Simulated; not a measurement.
Values are calculated unless marked as measured or tabulated.
The mendelevium ion Md4+, configuration [Rn] 5f11. Level of theory: scalar-relativistic Kohn-Sham, PBE, spin-polarised, spherical densities, finite nucleus; open shells are filled with parallel spins first (spin-orbit coupling, left out, can overturn this in heavy ions); Fermi nuclear charge, rms radius 5.89 fm (estimated from 0.836 A^(1/3) + 0.57 fm) (a radial shooting solver on a logarithmic mesh with Libxc functionals).

Normalised radial functions P(r) = r R(r), r in bohr:

```
   r/bohr * 6s down, o 5f up (the largest magnitude, 1.11, reaches the edge; | marks zero, & curves that meet)
0.0007673                             o *
0.0008933                             o *
 0.001032                             o *
 0.001191                             o  *
 0.001376                             o  *
 0.001589                             o  *
 0.001835                             o  *
 0.002136                             o  *
 0.002467                             o  *
 0.002849                             o   *
 0.003291                             o   *
   0.0038                             o   *
 0.004389                             o   *
  0.00511                             o   *
 0.005901                             o  *
 0.006815                             o  *
 0.007871                             o  *
  0.00909                             o *
   0.0105                             o*
  0.01212                             &
  0.01411                            *o
   0.0163                           * o
  0.01882                          *  o
  0.02174                         *   o
  0.02511                        *    o
    0.029                        *    o
  0.03376                        *    o
  0.03898                        *    |o
  0.04502                          *  |o
  0.05199                            *|o
  0.06005                             | &
  0.06935                             |  o *
  0.08073                             |   o  *
  0.09324                             |     o *
   0.1077                             |      *o
   0.1244                             |   *     o
   0.1436                            *|           o
   0.1659                       *     |            o
   0.1931                   *         |             o
    0.223                   *         |             o
   0.2575                     *       |           o
   0.2974                            *|       o
   0.3435                             | o   *
   0.3967                         o   |            *
   0.4581                  o          |              *
   0.5333           o                 |           *
   0.6159      o                      |   *
   0.7113   o                  *      |
   0.8215   o        *                |
   0.9487    o*                       |
    1.096  *    o                     |
    1.276    *      o                 |
    1.473         *     o             |
    1.701              *   o          |
    1.965                    * o      |
    2.269                        &    |
    2.621                          o* |
    3.051                            &|
    3.523                            o*
    4.069                             &
    4.699                             &
```

6s down: eigenvalue -106.91 eV, 5 radial nodes at r = 0.0129, 0.0542, 0.140, 0.305, 0.648 bohr, <r> = 1.20 bohr, 90 % of the charge inside 1.70 bohr. 5f up: eigenvalue -53.690 eV, 1 radial node at r = 0.362 bohr, <r> = 0.994 bohr, 90 % of the charge inside 1.55 bohr.

The calculation behind this took 0.44 s on one thread (processor not recorded).
